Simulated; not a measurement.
Initial-state core-level shifts of neutral flerovium when its valence configuration changes from [Rn] 5f14 6d10 7s2 7p2. Calculated with a radial shooting solver on a logarithmic mesh with Libxc functionals: scalar-relativistic Kohn-Sham, PBE, spin-unpolarised, spherical densities, finite nucleus; Fermi nuclear charge, rms radius 6.1 fm (estimated from 0.836 A^(1/3) + 0.57 fm). Shifts are changes of the shell-averaged eigenvalues in eV (positive: less bound); the change of the density at the nucleus, which sets a Mossbauer isomer shift, is in e/bohr^3, on a base of 4.888e+07.

valence                    2p       4s       4d       6s  density at nucleus
5f14 6d9.5 7s2 7p2.5   -2.361   -2.328   -2.326   -2.247                +245
5f12 6d9.5 7s2 7p4.5  -32.022  -32.845  -32.482  -20.479               +3498
5f14 6d10 7s1 7p3      -2.320   -2.344   -2.343   -2.325               -2579
5f13 6d10 7s2 7p3     -14.597  -15.048  -14.879   -9.099               +1598
5f12.5 6d9 7s2 7p4.5  -26.910  -27.475  -27.204  -18.151               +2925
5f13 6d10 7s1 7p4     -16.824  -17.299  -17.128  -11.318               -1283
5f14 6d9 7s2 7p3       -4.717   -4.648   -4.643   -4.474                +489
5f13 6d9 7s1 7p5      -21.567  -21.948  -21.769  -15.709                -989
5f12 6d10 7s1 7p5     -31.719  -32.621  -32.261  -20.364                 +56

Time and hardware: 10 timed runs behind this took 0.24 to 0.26 s of wall time each (median 0.26 s), on one thread (processor not recorded).
